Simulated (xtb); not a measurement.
Si(CCH)(F)2(H) (C2H2F2Si), SMILES F[SiH](F)C#C. All values are semi-empirical tight-binding results from xtb (GFN2-xTB unless named), good for trends rather than for accurate numbers. Geometry: GFN2-xTB.

Optimised geometry:

Bonded distances (Å): Si1–F2 1.597, Si1–F3 1.597, Si1–C4 1.839, Si1–H6 1.442, C4–C5 1.202, C5–H7 1.052. Angles (°): F2–Si1–F3 102.5, F2–Si1–C4 109.2, F2–Si1–H6 109.1, F3–Si1–C4 109.2, F3–Si1–H6 109.1, C4–Si1–H6 116.8, Si1–C4–C5 179.2, C4–C5–H7 179.4.
Charge 0, spin multiplicity 1.

```json
{
  "point_group_as_xtb_finds_it": "Cs",
  "orbital_gap": "5.67 eV",
  "dipole_moment": "2.62 D",
  "zero_point_energy": "20.3 kcal/mol",
  "G − E(el) at 298.15 K (modified RRHO)": "1.5 kcal/mol",
  "static polarisability (D4 model)": "56.0 bohr³",
  "solvation energy, GFN2-xTB/ALPB(water)": "-0.5 kcal/mol",
  "solvation energy, GFN2-xTB/ALPB(chcl3)": "-2.7 kcal/mol"
}
```

Computed atomic charges and the Wiberg bond orders between heavy atoms:
charges (e) Si1 0.62, F2 -0.26, F3 -0.26, C4 -0.10, C5 -0.06, H6 -0.04, H7 0.09. Bond orders Si1–F2 1.10, Si1–F3 1.10, Si1–C4 0.93, C4–C5 2.92.
